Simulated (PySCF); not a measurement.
trans-dichloroethylene (C$_{2}$H$_{2}$Cl$_{2}$), singlet, geometry from GFN2-xTB; PBE/6-31G*, IEF-PCM(chloroform) in PySCF.

PySCF was given this input:
```python
from pyscf import gto, scf, dft, solvent

mol = gto.M(
    atom='''
Cl    2.10612251    0.34304645    0.03192064
C     0.54917716   -0.36945412   -0.00152813
C    -0.54917716    0.36945412    0.00152813
Cl   -2.10612251   -0.34304645   -0.03192064
H     0.54621071   -1.44774732   -0.02471098
H    -0.54621071    1.44774732    0.02471098
''',
    basis='6-31g*',
    verbose=4,
)

mf = dft.RKS(mol)
mf.xc = 'pbe'
mf = mf.PCM()
mf.with_solvent.method = 'IEF-PCM'
mf.with_solvent.eps = 4.7113
mf.kernel()
```

It wrote (shortened):

```
PySCF version 2.14.0

[INPUT] verbose = 4
[INPUT] num. atoms = 6
[INPUT] num. electrons = 48
[INPUT] charge = 0
[INPUT] spin (= nelec alpha-beta = 2S) = 0
[INPUT] symmetry False subgroup None
[INPUT] Mole.unit = angstrom
[INPUT] Symbol           X                Y                Z      unit          X                Y                Z       unit  Magmom
[INPUT]  1 Cl     2.106122510000   0.343046450000   0.031920640000 AA    3.979994728682   0.648263838504   0.060321267321 Bohr   0.0
[INPUT]  2 C      0.549177160000  -0.369454120000  -0.001528130000 AA    1.037794426266  -0.698167102392  -0.002887747183 Bohr   0.0
[INPUT]  3 C     -0.549177160000   0.369454120000   0.001528130000 AA   -1.037794426266   0.698167102392   0.002887747183 Bohr   0.0
[INPUT]  4 Cl    -2.106122510000  -0.343046450000  -0.031920640000 AA   -3.979994728682  -0.648263838504  -0.060321267321 Bohr   0.0
[INPUT]  5 H      0.546210710000  -1.447747320000  -0.024710980000 AA    1.032188648204  -2.735845932373  -0.046696984470 Bohr   0.0
[INPUT]  6 H     -0.546210710000   1.447747320000   0.024710980000 AA   -1.032188648204   2.735845932373   0.046696984470 Bohr   0.0

nuclear repulsion = 176.794489978502
number of shells = 32
number of NR pGTOs = 164
number of NR cGTOs = 68
basis = 6-31g*
ecp = {}

******** <class 'pyscf.solvent._attach_solvent.PCMRKS'> ********
method = PCMRKS
initial guess = minao
damping factor = 0
level_shift factor = 0
DIIS = <class 'pyscf.scf.diis.CDIIS'>
diis_start_cycle = 1
diis_space = 8
diis_damp = 0
SCF conv_tol = 1e-09
SCF conv_tol_grad = None
SCF max_cycles = 50
direct_scf = True
direct_scf_tol = 1e-13
XC library pyscf.dft.libxc version 7.1.2
    S. Lehtola, C. Steigemann, M. J. T. Oliveira, and M. A. L. Marques,  SoftwareX 7, 1–5 (2018)
XC functionals = pbe
    J. P. Perdew, K. Burke, and M. Ernzerhof,  Phys. Rev. Lett. 77, 3865 (1996)
    J. P. Perdew, K. Burke, and M. Ernzerhof,  Phys. Rev. Lett. 78, 1396 (1997)
    J. P. Perdew, K. Burke, and M. Ernzerhof,  Phys. Rev. Lett. 77, 3865 (1996)
    J. P. Perdew, K. Burke, and M. Ernzerhof,  Phys. Rev. Lett. 78, 1396 (1997)
radial grids:
    Treutler-Ahlrichs [JCP 102, 346 (1995); DOI:10.1063/1.469408] (M4) radial grids

becke partition: Becke, JCP 88, 2547 (1988); DOI:10.1063/1.454033
pruning grids: <function nwchem_prune>
grids dens level: 3
symmetrized grids: False
atomic radii adjust function: <function treutler_atomic_radii_adjust>
small_rho_cutoff = 0
******** <class 'pyscf.solvent.pcm.PCM'> (In testing) ********

WARN: PCM is an experimental feature. It is still in testing.
Features and APIs may be changed in the future.

lebedev_order = 29 (302 grids per sphere)
eps = 4.7113
frozen = False
Set gradient conv threshold to 3.16228e-05
Initial guess from minao.
tot grids = 85616
PCM E_diel = -0.000121200703948098
Solvent Energy = -0.000121200703948098
init E= -997.670185930699
  HOMO = -0.262722666249068  LUMO = -0.0753839402236691  gap/eV = 5.09775
PCM E_diel = -0.00327047016042078
Solvent Energy = -0.00327047016042078
cycle= 1 E= -997.25001887707  delta_E= 0.42  |g|= 0.226  |ddm|= 2.69
  HOMO = -0.186748864643083  LUMO = -0.0126442992335156  gap/eV = 4.73763
PCM E_diel = -0.00222139620604434
Solvent Energy = -0.00222139620604434
cycle= 2 E= -997.255234622124  delta_E= -0.00522  |g|= 0.186  |ddm|= 0.549
  HOMO = -0.220528302333324  LUMO = -0.0447257063413704  gap/eV = 4.78383
PCM E_diel = -0.00251559879373155
Solvent Energy = -0.00251559879373155
cycle= 3 E= -997.264915815158  delta_E= -0.00968  |g|= 0.0416  |ddm|= 0.266
  HOMO = -0.218172715146118  LUMO = -0.0396494892135193  gap/eV = 4.85786
PCM E_diel = -0.0026687488768648
Solvent Energy = -0.0026687488768648
cycle= 4 E= -997.265322465099  delta_E= -0.000407  |g|= 0.0163  |ddm|= 0.0701
  HOMO = -0.218264087904514  LUMO = -0.0406088327826675  gap/eV = 4.83425
PCM E_diel = -0.00259939503911493
Solvent Energy = -0.00259939503911493
cycle= 5 E= -997.265397892691  delta_E= -7.54e-05  |g|= 0.00219  |ddm|= 0.0223
  HOMO = -0.218346255327386  LUMO = -0.040619443969701  gap/eV = 4.83619
PCM E_diel = -0.00259947085222541
Solvent Energy = -0.00259947085222541
cycle= 6 E= -997.265399196606  delta_E= -1.3e-06  |g|= 0.000262  |ddm|= 0.00277
  HOMO = -0.218347240460999  LUMO = -0.0406193012571725  gap/eV = 4.83622
PCM E_diel = -0.00260106824994254
Solvent Energy = -0.00260106824994254
cycle= 7 E= -997.265399216324  delta_E= -1.97e-08  |g|= 2.25e-05  |ddm|= 0.000458
  HOMO = -0.21834755162424  LUMO = -0.0406195125642266  gap/eV = 4.83623
PCM E_diel = -0.00260101454791463
Solvent Energy = -0.00260101454791463
cycle= 8 E= -997.265399216454  delta_E= -1.3e-10  |g|= 6.04e-06  |ddm|= 4.26e-05
  HOMO = -0.218347663439298  LUMO = -0.0406198028811766  gap/eV = 4.83622
PCM E_diel = -0.00260099532502494
Solvent Energy = -0.00260099532502494
Extra cycle  E= -997.265399216462  delta_E= -8.19e-12  |g|= 5.01e-06  |ddm|= 1.8e-05
converged SCF energy = -997.265399216462
```
